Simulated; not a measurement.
The numbers below are computed, except where a source is named.
Es V, configuration [Rn] 5f9 (the NIST ground configuration).

Level of theory: scalar-relativistic Kohn-Sham, BLYP, spin-polarised, spherical densities, point nucleus; open shells are filled with parallel spins first (spin-orbit coupling, left out, can overturn this in heavy ions) (a radial shooting solver on a logarithmic mesh with Libxc functionals).

Energy parts (eV):
part                       energy
total                  -920543.81
kinetic                1124735.20
electron-nucleus      -2364822.26
Hartree                 334246.41
exchange-correlation    -14703.16

Orbitals (lengths in bohr, moments of r in powers of bohr):
orbital  occ.  eigenvalue (eV)      <r^2>
1s down     1        -139434.8  0.0002103
1s up       1        -139434.8  0.0002103
2s up       1        -26869.90   0.003112
2s down     1        -26869.88   0.003112
2p up       3        -21651.52   0.002917
2p down     3        -21651.49   0.002917
3s up       1        -6974.841    0.01999
3s down     1        -6974.098    0.01999
3p up       3        -5552.602    0.02219
3p down     3        -5551.809    0.02219
3d up       5        -4467.485    0.01861
3d down     5        -4466.858    0.01860
4s up       1        -1885.487    0.09082
4s down     1        -1885.007    0.09083
4p up       3        -1423.001     0.1086
4p down     3        -1422.606     0.1086
4d up       5        -1009.826     0.1175
4d down     5        -1009.382     0.1174
4f up       7        -589.4150     0.1117
4f down     7        -588.7045     0.1116
5s up       1        -469.0847     0.3722
5s down     1        -466.8375     0.3709
5p up       3        -321.4644     0.4804
5p down     3        -318.6072     0.4787
5d up       5        -180.5323     0.6459
5d down     5        -177.2639     0.6446
6s up       1        -103.7496      1.715
6s down     1        -101.0665      1.740
6p up       3         -67.1684      2.595
6p down     3         -65.2833      2.659
5f up       7         -51.3480      1.301
5f down     2         -48.2230      1.348

The highest occupied level is 5f down at -48.223 eV. The density falls to 0.001 e/bohr^3 at r = 3.20 bohr. Spin moment in Bohr magnetons: 5.

Cost: the calculation behind this took 0.4 s of wall time on one thread (processor not recorded).
